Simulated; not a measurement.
Reactions of CH$_{3}$AlF$_{2}$O, SMILES `C[O][Al]([F])[F]`.

Isolated molecules relaxed with PBE0-D4/def2-TZVP; ΔE leaves out vibrations. CBS: MP2 limit from def2 TZ/QZ plus the TZ coupled-cluster correction, frozen cores. This one scheme is used for every species. DFT in def2-TZVPP. No spin–orbit coupling; open shells (•) take unrestricted orbitals. For Br outer-core shells are correlated without core-valence functions, which leaves a few kJ/mol of doubt a bond. Scalar relativity is left out up to krypton. One conformer a species, not always the lowest. Close contacts that the SMILES don't draw, and that count in the energies: H···Al 1.92 Å in `B[S][Al]([F])[F]`; O···B 1.67 Å in `BC(O)CC`.

```tsv
reaction	PBE0-D4 (kJ/mol)	PBE-D4 (kJ/mol)	B2PLYP (kJ/mol)	HF/CBS(def2) (kJ/mol)
`C[O][Al]([F])[F]` + `BS` → `B[S][Al]([F])[F]` + CH₃OH	12	11	33	53
`C[O][Al]([F])[F]` + CH₃NH₂ → `C[NH][Al]([F])[F]` + CH₃OH	34	33	39	46
`C[O][Al]([F])[F]` → `[CH3]`• + `[O][Al]([F])[F]`•	421	433	417	266
`C[O][Al]([F])[F]` + HCl → `C[O][Al]([F])[Cl]` + H–F	12	15	24	24
`C[O][Al]([F])[F]` + `CCO[Si](O)(O)O` → `CC[O][Al]([F])[F]` + `CO[Si](O)(O)O`	8	7	8	10
`C[O][Al]([F])[F]` + HCl → `[F][Al]([F])[Cl]` + CH₃OH	-29	-27	-22	-26
`C[O][Al]([F])[F]` + `BC(O)CC` → `C[O][Al]([OH])[F]` + `BC(F)CC`	56	61	51	21
`C[O][Al]([F])[F]` + `O=CC(O)F` → `[F][Al]([F])[F]` + `COC(O)C=O`	-57	-54	-58	-56
`C[O][Al]([F])[F]` + `Br[SiH]1BC1` → `C[O][Al]([F])[Br]` + `F[SiH]1BC1`	2	6	2	-11
`C[O][Al]([F])[F]` → `O[C](F)(F)[AlH2]`	562	547	598	606
```

**Question.** Give the CCSD(T)/CBS values in the same order. (Estimate.)

**Answer.** Computed: 19, 37, 432, 17, 8, -25, 57, -67, 2, 602 kJ/mol.

Largest T1 diagnostic: 0.015, for `B[S][Al]([F])[F]`.

Wall-clock times of runs on species here (2 to 15 atoms): PBE-D4/def2-TZVPP single point (25 runs), 0.2 to 6 s each on 2 to 4 threads, plus one NVIDIA H100 GPU for one of the runs; PBE0-D4/def2-TZVP vibrational analysis (20 runs), 1.2 s to 4.9 min each on 2 to 4 threads. They ran on various AMD EPYC, Arm Neoverse and Intel Xeon processors (where recorded). Some hosts and some GPUs were shared, so the times are rough. The program was a development build.
